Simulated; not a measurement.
Stretching the In1–H2 bond in H5InSi (SMILES [SiH3][InH2]) (multiplicity 1 held, fragments rigid). Energies count from the point at 1.738 Å.
Geometry at that point (charge 0, multiplicity 1):
```
atom    x (Å)    y (Å)    z (Å)
----  -------  -------  -------
In    -0.3267  -0.5521   0.0667
H      0.1466  -1.7044   1.2782
H     -1.6992  -0.9445  -0.9221
Si     0.9842   1.6663  -0.2068
H      0.7572   2.5307   0.9811
H      0.5786   2.4336  -1.4105
H      2.4442   1.4074  -0.2978
```

Restricted levels (R-, RO-) in cc, def2 and unpolarised 6-31G sets keep to the state of the molecule at rest. U- levels take the lowest unrestricted solution at each point, which mixes spins at long bonds. Active spaces are followed from a long bond inwards. Curves can end on different states.

Cores are frozen in the correlated methods. Filled d and f shells under p-block atoms count as core.

Run with an electronic-structure code (Gaussian basis) for Hartree–Fock, density functionals and correlated methods. Values without a source in brackets are computed. In def2 rows elements past Kr take small-core potentials, without spin–orbit coupling.

```
level                                   energy at R = 5.561 Å (kJ/mol)
--------------------------------------  ------------------------------
R-HF/def2-SVP                                                    597.1
R-MP2/def2-SVP                                                       ?
U-SCS-MP2/def2-SVP                                               285.3
R-CCSDT/def2-SVP                                                 290.3
R-CCSDT(Q)/def2-SVP                                              286.0
SC-NEVPT2 on CASSCF(2,2)/def2-SVP                                280.5
FIC-NEVPT4(SD) on CASSCF(2,2)/def2-SVP                           288.5
FIC-MRCISD on CASSCF(2,2)/def2-SVP                               289.2
FIC-MRCISD+Q on CASSCF(2,2)/def2-SVP                             290.2
```

**Question.** Complete the blanks.

**Answer.** 
- R-MP2/def2-SVP, energy at R = 5.561 Å (kJ/mol): 412.5

Doubts at one or more of the structures used: a restricted determinant that unrestricted orbitals would lower (R-HF/def2-SVP, R-MP2/def2-SVP, R-CCSDT/def2-SVP, R-CCSDT(Q)/def2-SVP); a spin-contaminated determinant (U-SCS-MP2/def2-SVP); other coupled-cluster roots lie near (R-CCSDT/def2-SVP, R-CCSDT(Q)/def2-SVP); T1 above 0.05 (R-CCSDT/def2-SVP, R-CCSDT(Q)/def2-SVP).

The program is a code for electronic structure.
